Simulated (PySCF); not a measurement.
**$^{29}$Si chemical shifts**

No solvent model, non-relativistic, one computed conformer, one averaged value for each set of equivalent atoms. GFN2-xTB geometry; shielding tensors at PBE0/pcSseg-1 (GIAO); PySCF 2.14.0 with density-fitted response routines.

Shieldings were converted by a linear fit to measured shifts: $^{29}$Si: δ = 279.94 − 0.822σ (rms 8.9 ppm, 72 shifts, 25.8 ppm with the 6 outliers that the fit left out vs TMS, solution or neat liquid). A few per cent of atoms miss by over 2 rms, more outside the fitted compound classes.

Question: Give the $^{29}$Si shifts of `C#CCC[SiH]([SiH3])[SiH3]`, `C#C[C@@H](C)[SiH]([SiH3])[SiH3]`, `C=C[SiH2]/C([SiH3])=C\[SiH3]`, `CC(=O)OC[C@H]([SiH3])C#N`, `C=C[SiH2]/C([SiH3])=C/[SiH3]`.

Answer: 
```csv
compound,environment,δ (ppm)
[CH:1]#[C:2][CH2:3][CH2:4][SiH:5]([SiH3:6])[SiH3:7],"Si5: silicon bonded to C, 2 Si, H",-76.0
[CH:1]#[C:2][CH2:3][CH2:4][SiH:5]([SiH3:6])[SiH3:7],"Si6/7: silicon bonded to Si, 3 H (×2)",-101.3
[CH:1]#[C:2][C@@H:3]([CH3:4])[SiH:5]([SiH3:6])[SiH3:7],"Si5: silicon bonded to C, 2 Si, H",-61.7
[CH:1]#[C:2][C@@H:3]([CH3:4])[SiH:5]([SiH3:6])[SiH3:7],"Si7: silicon bonded to Si, 3 H",-101.2
[CH:1]#[C:2][C@@H:3]([CH3:4])[SiH:5]([SiH3:6])[SiH3:7],"Si6: silicon bonded to Si, 3 H",-105.7
[CH2:1]=[CH:2][SiH2:3]/[C:4]([SiH3:5])=[CH:6]\[SiH3:7],"Si3: silicon bonded to 2 C, 2 H",-49.8
[CH2:1]=[CH:2][SiH2:3]/[C:4]([SiH3:5])=[CH:6]\[SiH3:7],"Si5: silicon bonded to C, 3 H",-58.3
[CH2:1]=[CH:2][SiH2:3]/[C:4]([SiH3:5])=[CH:6]\[SiH3:7],"Si7: silicon bonded to C, 3 H",-79.3
CC(=O)OC[C@H]([SiH3])C#N,"silicon bonded to C, 3 H",-59.4
[CH2:1]=[CH:2][SiH2:3]/[C:4]([SiH3:5])=[CH:6]/[SiH3:7],"Si3: silicon bonded to 2 C, 2 H",-34.0
[CH2:1]=[CH:2][SiH2:3]/[C:4]([SiH3:5])=[CH:6]/[SiH3:7],"Si5: silicon bonded to C, 3 H",-76.4
[CH2:1]=[CH:2][SiH2:3]/[C:4]([SiH3:5])=[CH:6]/[SiH3:7],"Si7: silicon bonded to C, 3 H",-78.5
```

Question: Order these by $^{29}$Si shift, lowest first.
A. [H]/N=C/C[C@H]1OCC(=O)[SiH2]1
B. FC(F)=C(F)/C=C/[C@@H]1C[SiH2]1
C. [SiH3]C([SiH3])([SiH3])C1=CC1
D. C=C1O[Si@@H](C#N)C=C[C@@H]1O

Answer: B (-125.4 ppm, silicon bonded to 2 C, 2 H, in a 3-membered ring), A (-91.7 ppm, silicon bonded to 2 C, 2 H, in a 5-membered ring), C (-62.5 ppm, silicon bonded to C, 3 H), D (-51.3 ppm, silicon bonded to 2 C, O, H, in a 6-membered ring).

Timing: 9 timed runs behind this (PBE0/pcSseg-1 NMR shielding; inputs of 17 to 19 atoms) took 28 s to 1.8 min of wall time each (median 76 s), on one thread of various Arm Neoverse and Intel Xeon processors. The hosts were shared with other jobs.
